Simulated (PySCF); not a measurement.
This PySCF input asks for the NMR shieldings of `InChI=1S/C5H5ClGeS/c1-4-7(6,5-2)8-3/h1-2H,3H3`; the geometry comes from GFN2-xTB.

```python
import basis_set_exchange as bse
import numpy as np
from pyscf import gto, dft
from pyscf.prop import nmr

atoms = """
C    -0.588419    2.864199   -0.124809
C    -0.186284    1.856981    0.394514
Ge    0.323337    0.191761    1.214392
Cl    0.865526    0.516825    3.218481
C     1.839374   -0.457537    0.222436
C     2.741285   -0.941589   -0.408466
S    -1.358226   -1.268815    1.060847
C    -1.533625   -1.283931   -0.757733
H    -0.913310    3.759188   -0.576141
H     3.547609   -1.340422   -0.956826
H    -0.612466   -1.630182   -1.217380
H    -2.340758   -1.975875   -0.972916
H    -1.788431   -0.290118   -1.114127
"""
names = dict.fromkeys(["C", "Ge", "Cl", "S", "H"], "pcSseg-1")
basis = {el: gto.basis.parse(bse.get_basis(n, elements=[el], fmt="nwchem")) for el, n in names.items()}
mol = gto.M(atom=atoms, basis=basis, charge=0, verbose=0)
mf = dft.RKS(mol, xc="PBE0")
mf.grids.level = 2
mf.grids.alignment = dft.numint.BLKSIZE   # the property module wants whole blocks of grid points
mf.conv_tol = 1e-9
mf.kernel()

calc = nmr.RKS(mf)   # GIAO
C = mf.mo_coeff
Co = C[:, mf.mo_occ > 0]
resp = mf.gen_response(singlet=True, hermi=2)
def vind(x):   # induced exchange potential for any number of trial vectors
    d = np.einsum("pi,xij,qj->xpq", C, 2 * x.reshape(-1, C.shape[1], Co.shape[1]), Co, optimize=True)
    return np.einsum("xpq,pi,qj->xij", resp(d - d.transpose(0, 2, 1)), C, Co, optimize=True).ravel()
mo1, _ = nmr.rhf.solve_mo1(calc, with_cphf=vind)
sigma = calc.kernel(mo1)
for i, s in enumerate(sigma):   # ppm
    print("%2d %-2s %9.2f" % (i, mol.atom_pure_symbol(i), np.trace(s) / 3))
```

Task: What are the results?

Result: 
```
 0 C      86.49
 1 C      98.52
 2 Ge   1335.55
 3 Cl    909.34
 4 C      98.52
 5 C      86.50
 6 S     593.76
 7 C     171.62
 8 H      29.65
 9 H      29.65
10 H      29.34
11 H      29.57
12 H      29.33
```

These numbers come from an equivalent density-fitted implementation of the same equations, which agrees with the script to about 0.01 ppm for H and up to a few tenths of a ppm for heavy atoms, so last digits may differ.

Relativistic effects, spin–orbit coupling among them, are left out; they matter for Ge and for the light atoms bonded to it.

Size and cost of the density-fitted run: 199 basis functions, 89 s wall time on 1 thread of an Intel Xeon, shared host; peak memory 0.83 GiB.
